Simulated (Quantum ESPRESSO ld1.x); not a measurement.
Species: Ag5+. Configuration: [Kr] 4d6. Calculated with ld1.x of Quantum ESPRESSO 7.5: scalar-relativistic Kohn-Sham, LDA (Slater exchange, Perdew-Zunger correlation), spin-unpolarised, spherical densities, point nucleus.

Normalised radial functions P(r) = r R(r), r in bohr:

r	2p
0.003021	0.0293
0.003434	0.0368
0.003934	0.0468
0.004471	0.0587
0.005082	0.0736
0.005822	0.0935
0.006617	0.1169
0.00752	0.1460
0.008547	0.1818
0.009792	0.2290
0.01113	0.2837
0.01265	0.3501
0.01438	0.4303
0.01647	0.5329
0.01872	0.6480
0.02128	0.7828
0.02418	0.9387
0.0277	1.1280
0.03149	1.3277
0.03579	1.5455
0.041	1.7916
0.0466	2.0291
0.05296	2.2615
0.0602	2.4752
0.06897	2.6641
0.07838	2.7878
0.08909	2.8423
0.1013	2.8144
0.116	2.6863
0.1318	2.4747
0.1498	2.1867
0.1717	1.8216
0.1951	1.4529
0.2218	1.0923
0.252	0.7688
0.2888	0.4880
0.3282	0.2920
0.373	0.1592
0.4239	0.0782
0.4857	0.0323
0.552	0.0122
0.6274	0.0040
0.7131	0.0011
0.817	0.0002
0.9285	0.0000
1.055	0.0000
1.209	0.0000
1.374	0.0000
1.562	0.0000
1.775	0.0000
2.034	0.0000
2.311	0.0000
2.627	0.0000
2.986	0.0000
3.421	0.0000
3.888	0.0000

2p: eigenvalue -3423.2 eV, 0 radial nodes, <r> = 0.118 bohr, 90 % of the charge inside 0.192 bohr.

Time and hardware: the calculation behind this needed 1.2 s (wall time) on one thread (processor not recorded).
